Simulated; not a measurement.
Values are calculated unless marked as measured or tabulated.
All-electron atom: Rh2+ in [Kr] 4d7. Level of theory: scalar-relativistic Kohn-Sham, revPBE, spin-polarised, spherical densities, point nucleus; open shells are filled with parallel spins first (spin-orbit coupling, left out, can overturn this in heavy ions) (a radial shooting solver on a logarithmic mesh with Libxc functionals).

Local quantities along the radius. ELF = 1/(1 + alpha^2) is the electron localisation function; alpha = (tau - tau_W)/tau_unif compares the Pauli kinetic energy density with that of the uniform gas (summed over spins); r v_xc is r times the local exchange-correlation potential of spin up (hartree bohr). tau is taken from the large components.

r (bohr)    ELF    alpha    r v_xc
0.003031  0.999  0.02481   -0.1578
0.004011  0.999  0.02763   -0.1892
0.00535   0.999  0.03244   -0.2291
0.007078  0.998  0.04028   -0.2755
0.009441  0.997  0.05445   -0.3301
0.01249   0.994  0.08042   -0.3872
0.01666   0.982   0.1360   -0.4446
0.02222   0.934   0.2654   -0.4924
0.0294    0.756   0.5685   -0.5214
0.03921   0.423    1.168   -0.5333
0.05189   0.315    1.476   -0.5634
0.0692    0.514   0.9728   -0.6934
0.0923    0.741   0.5912   -0.8370
0.1221    0.722   0.6212   -0.8969
0.1629    0.402    1.219   -0.8618
0.2155    0.334    1.411   -0.9072
0.2874    0.671   0.7008    -1.135
0.3834    0.769   0.5482    -1.202
0.5073    0.456    1.093    -1.023
0.6766    0.200    2.000   -0.8720
0.8952    0.667   0.7058    -1.155
1.194     0.745   0.5845    -1.223
1.58      0.531   0.9396    -1.081
2.107     0.219    1.886   -0.8173
2.81      0.052    4.258   -0.5427
3.718     0.007    12.32   -0.4694
4.959     0.000    62.74   -0.2875
6.562     0.000    639.5  -0.09291

On this mesh the ELF has minima near r = 0.052, 0.19, 0.68 bohr, which separate the shells, and maxima near 0.11 (0.77), 0.38 (0.77), 1.0 (0.76).

Time and hardware: the run behind this needed 0.23 s (wall time) on one thread of Intel Xeon Platinum 8375C. The host was shared, so the time is rough.
